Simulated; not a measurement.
The gradient vanishes at this geometry of [Mo(O)2(OH)]+ (point group C1).

```xyz
5

Mo     0.4896     0.0036     0.6179
O      1.5365    -0.7782    -0.4046
O     -0.3047    -1.2097     1.4280
O     -0.7376     0.9225    -0.3557
H     -0.9839     1.0618    -1.2855
```
Charge +1, spin multiplicity 1.

Task: A frequency calculation with r2SCAN/def2-TZVP with def2 ECPs, unrestricted follows. What does it show?

Result: Minimum. Vibrational wavenumbers (cm⁻¹): 229, 238, 277, 403, 570, 828, 1050, 1084, 3727. No other multiplicity that converged ends lower. At this point <S²> = 0.00. Spin–orbit coupling is left out, which matters for heavy atoms.
